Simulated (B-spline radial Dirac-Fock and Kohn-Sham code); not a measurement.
Z = 98 (californium), transition energy 124 keV. Method: a Dirac-Hartree-Slater potential of the neutral atom with a Latter tail (no hole, which puts coefficients of high multipoles low close above an edge), finite nucleus with surface currents. Computed with a radial finite-basis atomic code. The K shell is not open to conversion at this energy. Subshells that would emit electrons below 1 keV are left out.

Q: A pure transition shows α(L) = 119, L1/L2 = 0.0594 and L1/L3 = 0.134. What is its multipolarity?
A. E3
B. E1
C. E4
D. M4
E. M2
F. M3
G. E2
H. M1

A: A. For comparison, α(L), L1/L2, L1/L3 are E1 0.0648, 1.58, 2.12; E2 6.11, 0.0704, 0.128; E4 1340, 0.0537, 0.129; M1 3.50, 7.19, 233; M2 38.6, 8.00, 4.41; M3 483, 6.46, 0.680; M4 5670, 5.29, 0.262.
